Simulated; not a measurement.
Reactions of CH5AlClN, SMILES `[NH2][AlH][CH2]Cl`.

Gas-phase electronic energies from the program, PBE0-D4/def2-TZVP geometries. CCSD(T)/CBS is the MP2 limit (def2-TZVPP, def2-QZVPP) plus CCSD(T) − MP2 in def2-TZVPP, frozen cores. This one scheme is used for every species. DFT in def2-TZVPP. B3LYP here is the variant with VWN-RPA as its local correlation; programs differ in this. For Ga, Se outer-core shells are correlated without core-valence functions, which leaves a few kJ/mol of doubt a bond. Scalar relativity is left out up to krypton. One conformer a species, not always the lowest. Close contacts that the SMILES don't draw, and that count in the energies: Cl···Al 2.70 Å in `[NH2][AlH][CH2]Cl`; Cl···Al 2.46 Å in `C[SiH2][AlH][CH2]Cl`.

```
                                                                               reaction  MP2/CBS(def2) (kJ/mol)  B3LYP-D4 (kJ/mol)  PBE-D4 (kJ/mol)
                `[NH2][AlH][CH2]Cl` + `[CH3][ZnH]` → `[CH3][Zn][CH2]Cl` + `[NH2][AlH2]`                      10                 17               17
                       `[NH2][AlH][CH2]Cl` + `[SiH3]Cl` → `ClC[SiH2]Cl` + `[NH2][AlH2]`                      -1                  0                1
                                  `[NH2][AlH][CH2]Cl` + `BO` → `B[O][AlH][NH2]` + `CCl`                    -142               -142             -124
                      `[NH2][AlH][CH2]Cl` + `C[SiH2]BN` → `C[SiH2][AlH][CH2]Cl` + `NBN`                     -22                -25              -34
                               `[NH2][AlH][CH2]Cl` + CH₃NH₂ → `C[NH][AlH][NH2]` + `CCl`                     -91                -90              -80
           `[NH2][AlH][CH2]Cl` + `[SiH3][SiH2]Cl` → `[NH2][AlH][SiH]([SiH3])Cl` + `CCl`                      -8                -16              -25
                               `[NH2][AlH][CH2]Cl` + CH₃NH₂ → `CN[CH2][AlH][NH2]` + HCl                      16                 14               14
`[NH2][AlH][CH2]Cl` + `[F][Ga]([SH])[SeH]` → `Cl[CH2][AlH][SeH]` + `[NH2][Ga]([F])[SH]`                      32                 44               40
                                 `[NH2][AlH][CH2]Cl` + H₂Se → `[NH2][AlH][SeH]` + `CCl`                    -131               -122             -120
```

(1) Give the CCSD(T)/CBS values in the same order. (Estimate.)

Largest T1 diagnostic: 0.014, for `[CH3][ZnH]`.

Answers

(1) Computed: 12, 0, -139, -23, -88, -13, 16, 34, -126 kJ/mol.

Wall-clock times of runs on species here (2 to 14 atoms): PBE-D4/def2-TZVPP single point (23 runs), 0.25 to 5.5 s each on 2 to 4 threads; B3LYP-D4/def2-TZVPP single point (23 runs), 0.25 to 11 s each on 2 to 4 threads; CCSD(T)/def2-QZVPP single point (8 runs), 0.95 to 77 s each on 2 threads, plus one NVIDIA H100 GPU for 2 of the runs; PBE0-D4/def2-TZVP vibrational analysis (18 runs), 1.5 s to 4 min each on 2 to 4 threads, plus one NVIDIA H100 GPU for one of the runs. They ran on various AMD EPYC, Arm Neoverse and Intel Xeon processors (where recorded). Some hosts and some GPUs were shared with other jobs. The program was a development build.
